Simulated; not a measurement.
Input file for the program: U-CCSD(T)/cc-pVTZ on BH6N (SMILES B.N), a point of a bond scan (R = 0.967 Å).

Input:
```yaml
crystal:
  periodic: [false, false, false]
  atoms:
    - {symbol: B, position_ang: [0.24110658, 0.71646625, 0.54143343]}
    - {symbol: H, position_ang: [0.89664615, 0.35652601, 1.15375253]}
    - {symbol: H, position_ang: [0.69017431, 1.54276761, -0.21704457]}
    - {symbol: H, position_ang: [-0.78508878, 1.06009332, 1.07861883]}
    - {symbol: N, position_ang: [-0.18885986, -0.56121119, -0.42410721]}
    - {symbol: H, position_ang: [-0.58238584, -1.31760815, 0.12826495]}
    - {symbol: H, position_ang: [0.61665346, -0.92530833, -0.92480236]}
    - {symbol: H, position_ang: [-0.88339810, -0.28033829, -1.11028583]}
basis:
  gaussian:
    orbitals: cc-pVTZ
correlation: {method: ccsd_t, electrons: outside_noble_gas}
scf: {omitted_lower_state_checks: [cluster_reference]}
magnetization: {spin_polarized: true, initial_magnetization: 0}
```

The head of its log:

```
WARN dft: RAYON_NUM_THREADS=1 ignored (pool sized by the plan → 1); use --threads N
Functional definition: HF
these checks for a lower state are left out or cut short: cluster_reference
integrals: 0.51 GiB planned
796 factors; integrals over basis functions are off by at most 1.0e-3 eV
mean field: 0.34 GiB planned
mean field evaluation 1: about -2245.9850 eV, gradient 2.0e1 eV
mean field evaluation 2: about -2245.9878 eV, gradient 2.0e1 eV
mean field evaluation 4: about -2248.0717 eV, gradient 2.0e0 eV
mean field evaluation 8: about -2248.0961 eV, gradient 1.1e-4 eV
mean field -2248.09609475 eV, -82.6160076679 hartree, gradient 8.4e-7 eV, S^2 0.000000; 0 other end points of the search recorded, 0 dependent functions left out
2 core orbitals not correlated
reference -2248.09609475 eV, -82.6160076679 hartree; 7, 7 occupied and 135, 135 virtual orbitals, 796 factors
```

Question: What total energy does the run end on?

Answer: -83.0272 hartree (reference determinant -82.6160, T1 diagnostic 0.008).
